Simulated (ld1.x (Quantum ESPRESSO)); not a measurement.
## Logarithmic derivatives: osmium, TM

| Quantity | Value |
| --- | --- |
| Element | osmium (Os) |
| Generator | ld1.x (Quantum ESPRESSO) 7.5 |
| Type | norm-conserving Troullier–Martins (Kleinman–Bylander form) |
| Functional | PBEsol |
| Relativity | scalar-relativistic |
| Frozen core | [Kr] 4d10 4f14 |
| Valence charge | 16 |
| Reference configuration | 5s2 5p6 5d5 6s0 6p0 (charge +3) |
| Partial waves | 5s (bound): rc 1.35 bohr; 5d (bound): rc 2.00 bohr; 5p (bound): rc 1.45 bohr |
| Local potential | the p channel |
| Core correction | a·sin(br)/r model core inside 1.25 bohr |

The phase is arctan(r·u′/u) with u = r·R(r), unwrapped; energies in Ry, scanned from -11 to 5 Ry. A pole is an energy at which the radial function vanishes at the test radius. The pseudo phase is shifted by a multiple of π to meet the all-electron one at the reference energy, and phase errors are pseudo minus all-electron; the curves can meet again beyond the range given. Levels narrower than the energy grid can be missing from the lists of poles.

For each channel, where are the poles, and over which energies does the pseudopotential scatter like the atom?

```json
{"channel": "s", "radius (bohr)": "2.20", "reference energy (Ry)": "-8.99", "poles, all-electron": "-8.91, 2.15", "poles, pseudo": "-8.91, -1.77", "unbroken range about the reference energy with phases within 0.05 rad": "below -4.6", "phase error 1 Ry above the reference energy (rad)": "-0.001"}
{"channel": "p", "radius (bohr)": "2.20", "reference energy (Ry)": "-5.98", "poles, all-electron": "-5.74, 4.56", "poles, pseudo": "-5.74, 3.91", "unbroken range about the reference energy with phases within 0.05 rad": "below -1.4", "phase error 1 Ry above the reference energy (rad)": "-0.001"}
{"channel": "d", "radius (bohr)": "2.20", "reference energy (Ry)": "-2.57", "poles, all-electron": "-1.63", "poles, pseudo": "-1.63", "unbroken range about the reference energy with phases within 0.05 rad": "the whole range", "phase error 1 Ry above the reference energy (rad)": "-0.000"}
```

Phases in the s channel:

```csv
E (Ry),all-electron,pseudo
-11.00,1.393,1.393
-10.76,1.389,1.388
-10.52,1.383,1.383
-10.28,1.377,1.376
-10.04,1.368,1.367
-9.80,1.355,1.355
-9.56,1.334,1.333
-9.32,1.280,1.279
-9.08,0.470,0.464
-8.84,-1.635,-1.636
-8.60,-1.706,-1.707
-8.36,-1.732,-1.733
-8.12,-1.747,-1.748
-7.88,-1.758,-1.760
-7.64,-1.768,-1.770
-7.40,-1.777,-1.779
-7.16,-1.786,-1.789
-6.92,-1.795,-1.798
-6.68,-1.804,-1.808
-6.44,-1.814,-1.819
-6.20,-1.824,-1.831
-5.96,-1.836,-1.844
-5.72,-1.848,-1.859
-5.48,-1.863,-1.877
-5.24,-1.878,-1.898
-5.00,-1.897,-1.923
-4.76,-1.918,-1.953
-4.52,-1.942,-1.993
-4.28,-1.972,-2.046
-4.04,-2.007,-2.121
-3.80,-2.051,-2.235
-3.56,-2.107,-2.429
-3.32,-2.179,-2.787
-3.08,-2.277,-3.388
-2.84,-2.413,-3.966
-2.60,-2.606,-4.303
-2.36,-2.874,-4.488
-2.12,-3.213,-4.603
-1.88,-3.562,-4.683
-1.64,-3.850,-4.745
-1.40,-4.061,-4.798
-1.16,-4.209,-4.847
-0.92,-4.315,-4.895
-0.68,-4.394,-4.947
-0.44,-4.454,-5.006
-0.20,-4.501,-5.078
0.04,-4.539,-5.173
0.28,-4.571,-5.307
0.52,-4.598,-5.511
0.76,-4.620,-5.830
1.00,-4.641,-6.279
1.24,-4.658,-6.735
1.48,-4.674,-7.063
1.72,-4.689,-7.270
1.96,-4.702,-7.404
2.20,-4.715,-7.495
2.44,-4.727,-7.561
2.68,-4.738,-7.611
2.92,-4.749,-7.650
3.16,-4.760,-7.681
3.40,-4.771,-7.707
3.64,-4.781,-7.729
3.88,-4.792,-7.748
4.12,-4.802,-7.765
4.36,-4.814,-7.780
4.60,-4.825,-7.793
4.84,-4.837,-7.805
```

Cost: the run behind this took 4.6 s of wall time on one thread (processor not recorded).
